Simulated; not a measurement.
Species: U8+. Configuration: [Hg] 6p4. Method: scalar-relativistic Kohn-Sham, PBEsol, spin-polarised, spherical densities, finite nucleus; open shells are filled with parallel spins first (spin-orbit coupling, left out, can overturn this in heavy ions); Fermi nuclear charge, rms radius 5.8571 fm; computed with a radial shooting solver on a logarithmic mesh with Libxc functionals.

Radial electron density D(r) = 4 pi r^2 rho(r):

r (bohr)  D(r) (e/bohr)   spin D(r)
0.001124          25.59  -0.0000901
0.001298          30.69  -0.0000995
0.001499          36.62   -0.000105
0.001731          43.42   -0.000104
0.001999          51.14  -0.0000881
0.002309          59.75  -0.0000493
0.002666          69.18   0.0000279
0.003079          79.27    0.000167
0.003556          89.75    0.000402
0.004107          100.2    0.000785
0.004743          110.2     0.00139
0.005521          119.6     0.00239
0.006377          126.6     0.00384
0.007364          131.2     0.00597
0.008505          132.9     0.00904
0.009822          131.6      0.0134
0.01134           127.9      0.0192
0.0131            122.9      0.0269
0.01513           118.5      0.0364
0.01747           116.7      0.0474
0.02018           119.8      0.0590
0.0233            128.8      0.0693
0.02691           143.2      0.0756
0.03108           159.9      0.0748
0.0359            174.1      0.0643
0.04146           180.8      0.0440
0.04788           177.0      0.0188
0.05529           164.5    -0.00109
0.06386           150.3    -0.00202
0.07375           143.1      0.0255
0.08517           148.2      0.0765
0.09836           162.3       0.126
0.1136            173.2       0.137
0.1312            168.9      0.0929
0.1515            147.2      0.0227
0.175             120.5    -0.00166
0.2021            106.2      0.0727
0.2334            110.5       0.205
0.2695            122.3       0.268
0.3113            123.1       0.178
0.3595            105.2      0.0247
0.4151            77.33      0.0247
0.4794            54.42       0.269
0.5582            42.90       0.565
0.6446            39.17       0.548
0.7444            34.83       0.213
0.8597            27.46     -0.0408
0.9929            19.52       0.222
1.147             13.62       0.984
1.324             9.931        1.74
1.529             7.173        1.97
1.766             4.582        1.58
2.04              2.367       0.922
2.356            0.9369       0.389
2.721            0.2748       0.118
3.142           0.05725      0.0251
3.629          0.008024     0.00354
4.191         0.0007157    0.000313

D(r) has 4 maxima, at r = 0.00857, 0.0425, 0.118, 0.292 bohr, and minima at 0.0173, 0.0749, 0.209 bohr, inside which lie 1.85, 10.87, 30.08 electrons.

The run behind this needed 0.31 s of wall time on one thread (processor not recorded).
